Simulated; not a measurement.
Polarisability of neutral gallium, [Ar] 3d10 4s2 4p1, at imaginary frequency. All-electron calculation, non-relativistic Kohn-Sham, LDA (Slater exchange, VWN5 correlation), spin-polarised, spherical densities, point nucleus; open shells are filled with parallel spins first. Program: a radial shooting solver on a logarithmic mesh with Libxc functionals. Response by self-consistent Sternheimer equations with the Hartree and adiabatic LDA kernel.

w (hartree),alpha1(iw) (bohr^3)
0.00266,59.23
0.0143,58.68
0.0360,55.91
0.0697,49.21
0.118,39.38
0.186,28.94
0.280,19.71
0.413,12.54
0.605,7.566
0.892,4.400
1.35,2.487
2.12,1.348
3.59,0.6644
6.94,0.2610
17.5,0.05951

Static values: alpha1 = 59.25 bohr^3 (8.780 angstrom^3; uncoupled 80.90). C6 = 491.2, triple-dipole C9 = 20130 atomic units. One-pole (London) frequency 4 C6 / (3 alpha1^2) = 0.187 hartree, against 0.110 for minus the highest occupied eigenvalue. The dipole shielding factor is 1.000, as the force sum rule N/Z = 1.000 demands. Recommended static value: 50 bohr^3 (Schwerdtfeger and Nagle, 2023 table).

Cost: the run behind this took 0.94 s of wall time on one thread (processor not recorded).
